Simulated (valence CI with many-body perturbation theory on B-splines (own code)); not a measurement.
## Hs⁹²⁺: fill in the table

Method: valence CI with perturbative core correlation (CI+MBPT): six valence electrons over a frozen Dirac-Fock core [Ne], a basis of 9 s, 9 p, 8 d, 6 f, 3 g, 1 h functions for each j, with the one-electron correlation potential Σ1, the two-electron term Σ2, the three-electron term Σ3, Breit, model QED; selected CI, second order for the rest, scaled by the run's own slope (own B-spline code, finite nucleus).

No measured spectrum was set against this ion. As an estimate, large intervals hold to a few tenths of a per cent, small ones and those within an open d or f shell to about a per cent. Among the levels kept, up to 1500 cm⁻¹ of a level comes from second order outside the variational space, and about a tenth of that is noise between levels of different J, which matters for small intervals.

```
                         Level   E (Ry)
    (3s^2 3p1/2^2 3p3/2^2) J=2    0.000
    (3s^2 3p1/2^2 3p3/2^2) J=0    2.403
(3s^2 3p1/2^2 3p3/2 3d3/2) J=2   28.421
(3s^2 3p1/2^2 3p3/2 3d3/2) J=3   29.460
(3s^2 3p1/2^2 3p3/2 3d3/2) J=1        ?
(3s^2 3p1/2^2 3p3/2 3d3/2) J=0   29.598
    (3s^2 3p1/2^2 3d3/2^2) J=2   58.101
    (3s^2 3p1/2^2 3d3/2^2) J=0   61.283
(3s^2 3p1/2^2 3p3/2 3d5/2) J=4        ?
(3s^2 3p1/2^2 3p3/2 3d5/2) J=2   63.485
(3s^2 3p1/2^2 3p3/2 3d5/2) J=3        ?
(3s^2 3p1/2^2 3p3/2 3d5/2) J=1   66.941
(3s^2 3p1/2^2 3d3/2 3d5/2) J=3        ?
(3s^2 3p1/2^2 3d3/2 3d5/2) J=2        ?
(3s^2 3p1/2^2 3d3/2 3d5/2) J=4   94.405
(3s^2 3p1/2^2 3d3/2 3d5/2) J=1        ?
    (3s^2 3p1/2^2 3d5/2^2) J=4  128.354
    (3s^2 3p1/2^2 3d5/2^2) J=2  129.599
    (3s^2 3p1/2^2 3d5/2^2) J=0  132.678
      (3s^2 3p1/2 3p3/2^3) J=1  176.571
```

Levels are named by their leading jj configuration (3d3/2^4 stands for four electrons in 3d with j = 3/2), which in mixed levels can hold well under half, so a name can repeat and another be missing.

The levels stand in rising order. What does the calculation give for the missing energies?

(3s^2 3p1/2^2 3p3/2 3d3/2) J=1 29.540; (3s^2 3p1/2^2 3p3/2 3d5/2) J=4 62.322; (3s^2 3p1/2^2 3p3/2 3d5/2) J=3 65.471; (3s^2 3p1/2^2 3d3/2 3d5/2) J=3 92.752; (3s^2 3p1/2^2 3d3/2 3d5/2) J=2 94.035; (3s^2 3p1/2^2 3d3/2 3d5/2) J=1 94.818.

The run behind this took 7.2 min of wall time on one thread of Intel Xeon at 2.3 GHz. The host was shared with other jobs.
